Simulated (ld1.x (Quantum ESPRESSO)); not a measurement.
## Plane-wave convergence, TM potential for nickel (Ni)

- Element: Ni (Z = 28)
- Generator: ld1.x (Quantum ESPRESSO) 7.5
- Type: norm-conserving Troullier–Martins (Kleinman–Bylander form)
- Functional: PBE
- Relativity: scalar-relativistic
- Frozen core: [Ne]
- Valence charge: 18
- Reference configuration: 3s2 3p6 3d8 4s1.5 4p0 (charge +0.5)
- Partial waves: 3p (bound): rc 0.75 bohr; 3d (bound): rc 1.65 bohr; 3s (bound): rc 0.85 bohr
- Local potential: the s channel
- Core correction: a·sin(br)/r model core inside 0.55 bohr

Occupied shells without a wave of their own: 4s. They enter only through the test configuration that unscreens the potential, and ld1.x also counts them in the model core charge.

The pseudo-atom Hamiltonian at the reference potential is diagonalised in spherical Bessel functions j_l(qr) that vanish at 20 bohr, with q² up to the cutoff. All-electron valence levels (Ry): 3p -5.5671, 4p -0.3105, 3d -0.9703, 3s -8.4823, 4s -0.6820.

How do the lowest levels (Ry) of each channel move with the cutoff, and are there ghosts?

| cutoff (Ry) | p #1 | p #2 | p #3 | d #1 | s #1 | s #2 | s #3 | f #1 | f #2 | Σ f·Δε (mRy) |
| --- | --- | --- | --- | --- | --- | --- | --- | --- | --- | --- |
| 8 | -1.7681 | -0.1560 | -0.0131 | -0.0504 | -6.9351 | -0.5332 | -0.0913 | 0.0355 | 0.1457 | 33487.2 |
| 25 | -4.5479 | -0.2653 | -0.0394 | -0.0657 | -7.7933 | -0.6480 | -0.1089 | 0.0355 | 0.1457 | 14797.2 |
| 50 | -5.4854 | -0.3066 | -0.0468 | -0.5906 | -8.1979 | -0.6684 | -0.1116 | 0.0355 | 0.1457 | 4133.7 |
| 100 | -5.5484 | -0.3108 | -0.0475 | -0.9690 | -8.4545 | -0.6906 | -0.1147 | 0.0355 | 0.1457 | 181.9 |
| 180 | -5.5663 | -0.3117 | -0.0476 | -0.9702 | -8.4757 | -0.6917 | -0.1148 | 0.0355 | 0.1457 | 20.2 |
| 400 | -5.5672 | -0.3118 | -0.0477 | -0.9703 | -8.4824 | -0.6923 | -0.1149 | 0.0355 | 0.1457 | 0.0 |

Result: no extra level below or beside the all-electron valence levels (p, d, s, f tested); 10 mRy is reached at 200 Ry and 1 mRy at over 300 Ry.

ld1.x takes every shell without a wave as core, so the model core holds the 4s electrons as well and exchange and correlation see them twice. This cancels in the reference configuration, but the file is broken for other ones, and its errors say nothing about a proper core correction. Its largest configuration-test error is -986 meV.

Timing: the run behind this took 3.8 s of wall time on one thread (processor not recorded).
